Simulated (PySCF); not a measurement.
# Md⁵⁶⁺: ionisation energy

Md⁵⁶⁺ [Kr] 4d9 [4d3/2^4 4d5/2^5, M_J = 5/2] → Md⁵⁷⁺ [Kr] 4d8 [4d3/2^4 4d5/2^4, M_J = 4], as a difference of total energies. Calculation: PySCF 2.14, in an uncontracted even-tempered set (16 s from 9.2 bohr⁻², ratio 2.8; 14 p from 12 bohr⁻², ratio 2.8; 9 d from 12 bohr⁻², ratio 2.8; 3 f from 51 bohr⁻², ratio 3); the two-component X2C-1e Hamiltonian. Correlated levels: [Ar] 3d10 frozen; the 88 highest virtual spinors dropped. "Screened" scales the spin-orbit matrix elements by Boettger's factors to mimic the two-electron term; Breit and QED terms are absent.

| method | ionisation energy (eV) |
| --- | --- |
| GHF (spin-free) | 3628.7 |
| GMP2 (spin-free) | 3629.2 |
| GHF (screened spin-orbit) | 3591.2 |
| GMP2 (screened spin-orbit) | 3591.7 |

Breit and QED terms and the two-electron picture change are absent.

The spin-free rows relax to the high-spin LS determinant and lack the spin-orbit shift.

The labels give the starting determinants; with spin-orbit coupling the two ends relaxed to ⟨J²⟩ = 8.75, ⟨L²⟩ = 6.37, ⟨S²⟩ = 1.12 and ⟨J²⟩ = 20.00, ⟨L²⟩ = 13.69, ⟨S²⟩ = 2.04.

For comparison: 3592 ± 5 eV (theoretical estimate listed by NIST; NIST Atomic Spectra Database, ionization energies).
